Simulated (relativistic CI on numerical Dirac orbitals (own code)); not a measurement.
## Energy levels of No VI

These numbers are calculated, not measured: Dirac-Coulomb-Breit CI, separate exchange-only KLI orbitals for each configuration, model QED (radiative potential, 1s self-energy scaled to tabulated hydrogen-like ionisation energies), valence Slater integrals scaled by 0.85 (own radial code, finite nucleus).

CI space (outside the closed core [Rn]): 5f¹¹.

The lowest level is 5f¹¹ ⁴I°15/2, with 88 % of that term; Hund's rules for 5f¹¹ give ⁴I° with J = 15/2, in agreement.

```csv
No.,Configuration,Term,J,E (eV),%,Next component (%),Lifetime (s),jj configuration (%)
1,5f¹¹,⁴I°,15/2,0.0000,88,11 ²K°,,5f7/2^5 (90)
2,5f¹¹,²G°,9/2,1.3065,42,37 ⁴F°,,5f7/2^5 (97)
3,5f¹¹,²H°,11/2,1.6304,54,25 ⁴G°,3.47e+01,5f7/2^5 (84)
4,5f¹¹,²P°,3/2,2.0723,36,30 ²D°,,5f7/2^5 (95)
5,5f¹¹,⁴I°,13/2,2.0963,96,3 ²K°,6.06e-03,5f5/2^5 5f7/2^6 (96)
6,5f¹¹,²H°,9/2,3.1986,33,33 ⁴F°,1.09e-02,5f5/2^5 5f7/2^6 (93)
7,5f¹¹,²D°,5/2,3.2246,50,36 ⁴F°,4.36e-01,5f7/2^5 (72)
8,5f¹¹,⁴G°,11/2,3.5351,48,45 ⁴I°,1.15e-02,5f5/2^5 5f7/2^6 (70)
9,5f¹¹,⁴F°,7/2,3.6070,82,9 ²G°,1.03e-02,5f5/2^5 5f7/2^6 (79)
10,5f¹¹,⁴S°,3/2,3.8604,47,28 ⁴F°,1.26e-02,5f5/2^5 5f7/2^6 (96)
11,5f¹¹,²G°,7/2,3.9781,36,31 ⁴G°,2.48e-02,5f7/2^5 (58)
12,5f¹¹,²K°,15/2,4.1159,74,15 ²L°,7.40e-03,5f5/2^5 5f7/2^6 (84)
13,5f¹¹,⁴G°,9/2,4.3467,63,18 ⁴F°,7.56e-03,5f5/2^5 5f7/2^6 (91)
14,5f¹¹,²D°,5/2,4.8847,41,27 ⁴D°,1.47e-02,5f5/2^5 5f7/2^6 (72)
15,5f¹¹,²P°,1/2,5.0319,84,16 ⁴D°,9.94e-03,5f5/2^5 5f7/2^6 (98)
16,5f¹¹,²H°,11/2,5.0364,52,35 ⁴I°,3.54e-03,5f5/2^4 5f7/2^7 (75)
17,5f¹¹,²K°,13/2,5.1690,54,45 ²I°,2.72e-02,5f5/2^5 5f7/2^6 (89)
18,5f¹¹,⁴F°,3/2,5.4401,28,26 ⁴D°,7.00e-03,5f5/2^5 5f7/2^6 (72)
19,5f¹¹,⁴I°,9/2,5.5311,42,25 ⁴G°,4.25e-03,5f5/2^4 5f7/2^7 (79)
20,5f¹¹,⁴G°,5/2,5.5606,49,21 ²F°,1.16e-02,5f5/2^5 5f7/2^6 (89)
21,5f¹¹,⁴D°,7/2,5.6291,75,10 ²G°,1.44e-02,5f5/2^5 5f7/2^6 (78)
22,5f¹¹,²I°,11/2,5.6476,54,33 ²H°,9.06e-03,5f5/2^5 5f7/2^6 (88)
23,5f¹¹,²L°,17/2,5.7771,100,,1.01e-01,5f5/2^5 5f7/2^6 (100)
24,5f¹¹,²G°,7/2,6.5180,46,44 ⁴G°,6.04e-03,5f5/2^4 5f7/2^7 (91)
25,5f¹¹,²D°,5/2,6.6339,48,31 ⁴F°,3.81e-03,5f5/2^4 5f7/2^7 (92)
26,5f¹¹,²H°,9/2,6.8070,79,20 ²G°,1.61e-02,5f5/2^5 5f7/2^6 (79)
27,5f¹¹,⁴D°,3/2,6.8975,34,22 ²P°,4.05e-03,5f5/2^4 5f7/2^7 (75)
28,5f¹¹,²I°,13/2,7.1000,55,43 ²K°,5.79e-03,5f5/2^4 5f7/2^7 (85)
29,5f¹¹,²D°,3/2,7.7847,43,23 ²P°,4.37e-03,5f5/2^4 5f7/2^7 (85)
30,5f¹¹,²L°,15/2,7.8535,85,15 ²K°,5.60e-03,5f5/2^4 5f7/2^7 (94)
```

Energies count from the lowest computed level; ° marks odd parity; lifetimes are radiative, by E1, M1, E2, M2 decay to levels of this space only; some are left blank where a channel outside the calculation adds to the decay or the decay crosses a small, uncertain gap. Filled j subshells are mostly left out of the jj labels.

The mean weight of the leading LS term, summed over parents, in these 30 levels is 57 %, and that of the leading jj configuration (from the same eigenvectors) 85 %, so jj coupling describes them better and the LS labels are nominal.

One configuration and one scale for all Slater integrals: terms of lower spin can come out thousands of cm⁻¹ low, and their order can be wrong.

LS names give the leading component of a level, which can be under half, so a name can repeat, a term be missing and a line seem to break the LS rules.

Timing: the run behind this needed 0.28 s of wall time on one thread (processor not recorded).
